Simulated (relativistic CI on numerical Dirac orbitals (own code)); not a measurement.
## Forbidden transitions in Lr XCIV

These numbers are calculated, not measured: Dirac-Coulomb-Breit CI, separate exchange-only KLI orbitals for each configuration, QED by a radiative potential, unscaled Slater integrals (own radial code, finite nucleus).

CI space (outside the closed core 1s2): 2s2.2p6, 2s2.2p5.3s, 2s2.2p5.3p, 2s2.2p5.3d, 2s.2p6.3s, 2s.2p6.3p, 2s2.2p5.4s, 2s.2p6.3d, 2s2.2p5.4p, 2s2.2p5.4d, 2s2.2p5.4f, 2s2.2p4.3s2, 2s2.2p4.3s.3p, 2s2.2p5.5s, 2s2.2p4.3s.3d, 2s2.2p5.5p, 2s2.2p4.3p2, 2s2.2p5.5d, 2s2.2p5.5f, 2s2.2p5.5g, 2s2.2p4.3p.3d, 2s.2p6.4s, 2s.2p5.3s2, 2s2.2p4.3d2, 2s.2p6.4p, 2s.2p6.4d, 2s.2p5.3s.3p, 2s.2p6.4f, 2s.2p5.3s.3d, 2s.2p5.3p2, 2s.2p5.3p.3d, 2s.2p6.5s, 2s.2p6.5p, 2s.2p6.5d, 2s.2p6.5f, 2s.2p6.5g. Levels of other configurations are missing.

| λ vac (nm) | Lower | Upper | Type | A (s⁻¹) | log gf |
| --- | --- | --- | --- | --- | --- |
| 0.03913 | 2s2.2p6 1S_0 [1] | 2s2.2p5.4f 3F_2 [109] | E2 | 3.53e+13 | -2.39 |
| 0.03952 | 2s2.2p6 1S_0 [1] | 2s2.2p5.4p 3D_2 [100] | E2 | 4.72e+12 | -3.26 |
| 0.04506 | 2s2.2p6 1S_0 [1] | 2s2.2p5.5f 1D_2 [83] | E2 | 4.21e+13 | -2.19 |
| 0.04673 | 2s2.2p6 1S_0 [1] | 2s.2p6.3d 1D_2 [61] | E2 | 1.23e+14 | -1.70 |
| 0.04747 | 2s2.2p6 1S_0 [1] | 2s.2p6.3d 3D_2 [59] | E2 | 7.14e+13 | -1.92 |
| 0.04828 | 2s2.2p6 1S_0 [1] | 2s2.2p5.3d 3P°_2 [54] | M2 | 9.12e+11 | -3.80 |
| 0.04954 | 2s2.2p6 1S_0 [1] | 2s2.2p5.3p 3D_2 [50] | E2 | 8.49e+12 | -2.81 |
| 0.05000 | 2s2.2p6 1S_0 [1] | 2s2.2p5.4f 1D_2 [47] | E2 | 6.62e+13 | -1.91 |
| 0.05078 | 2s2.2p6 1S_0 [1] | 2s2.2p5.4p 3P_2 [32] | E2 | 3.19e+12 | -3.21 |
| 0.06623 | 2s2.2p6 1S_0 [1] | 2s2.2p5.3d 1D°_2 [15] | M2 | 2.04e+12 | -3.17 |
| 0.06855 | 2s2.2p6 1S_0 [1] | 2s2.2p5.3p 3P_2 [8] | E2 | 7.44e+12 | -2.58 |
| 0.07635 | 2s2.2p5.3p 3D_2 [4] | 2s2.2p4.3p2 3P_2 [124] | E2 | 1.19e+13 | -2.29 |
| 0.07635 | 2s2.2p5.3p 3P_1 [5] | 2s2.2p4.3p2 3P_2 [124] | E2 | 5.06e+12 | -2.66 |
| 0.07640 | 2s2.2p5.3s 3P°_2 [2] | 2s2.2p4.3s.3p 3D°_3 [115] | E2 | 1.02e+13 | -2.20 |
| 0.07699 | 2s2.2p6 1S_0 [1] | 2s2.2p5.3p 3D_2 [4] | E2 | 6.61e+12 | -2.53 |
| 0.13478 | 2s2.2p5.3d 3F°_3 [11] | 2s2.2p5.5g 3H°_5 [86] | E2 | 7.10e+12 | -1.67 |
| 0.14038 | 2s2.2p5.3d 3F°_4 [14] | 2s2.2p5.5g 3H°_6 [90] | E2 | 7.66e+12 | -1.53 |
| 0.17772 | 2s2.2p5.3d 3F°_4 [14] | 2s2.2p5.3d 3F°_3 [55] | M1 | 1.74e+12 | -2.24 |
| 0.17806 | 2s2.2p5.3p 3D_3 [6] | 2s2.2p5.3p 3D_2 [50] | M1 | 1.89e+12 | -2.35 |
| 0.17866 | 2s2.2p5.3p 3D_2 [4] | 2s2.2p5.3p 3D_1 [20] | M1 | 2.23e+12 | -2.49 |

Terms are leading LS components. Brackets give the number of a level in order of energy, since labels repeat. The list gives strong lines, with weight on those to low levels, among the lowest 124 of 838 levels, so that lines to higher ones, which can be the strongest, are missing. Levels whose partners in the same complex of configurations lie outside the list can be far off, and so can their lines. Rates are taken at the computed energies, electric ones in the length gauge.

At this charge energies of transitions that change n are usually good to better than 1 %, and those within a shell (Δn = 0) to a few per cent.

LS names give the leading component of a level, which can be under half, so a name can repeat, a term be missing and a line seem to break the LS rules.

Timing: the run behind this took 2.4 s (wall time) on one thread (processor not recorded).
